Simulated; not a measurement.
The numbers below are computed, except where a source is named.
Species: neutral palladium. Configuration: [Kr] 4d10. Code: a radial shooting solver on a logarithmic mesh with Libxc functionals. Model: Dirac Kohn-Sham, PBE, spin-unpolarised, spherical densities, point nucleus.

Normalised radial functions P(r) = r R(r) (large component), r in bohr:

```
   r/bohr * 4s1/2 (the largest magnitude, 1.2, reaches the edge; | marks zero)
 0.002158                             | *
 0.002832                             | *
 0.003747                             |  *
 0.004919                             |   *
 0.006456                             |   *
 0.008475                             |    *
  0.01112                             |     *
   0.0146                             |     *
  0.01916                             |     *
  0.02516                             |    *
  0.03328                             | *
  0.04369                            *|
  0.05734                        *    |
  0.07527                    *        |
   0.0988                   *         |
   0.1297                       *     |
   0.1702                             | *
   0.2234                             |          *
   0.2956                             |              *
    0.388                             |       *
   0.5093                      *      |
   0.6685       *                     |
   0.8775  *                          |
    1.152        *                    |
    1.512                  *          |
    1.984                         *   |
    2.626                            *|
    3.446                             *
    4.524                             *
    5.938                             *
```

4s1/2: eigenvalue -85.284 eV, 3 radial nodes at r = 0.0401, 0.161, 0.452 bohr, <r> = 0.947 bohr, 90 % of the charge inside 1.38 bohr.

The calculation behind this needed 0.3 s on one thread (processor not recorded).
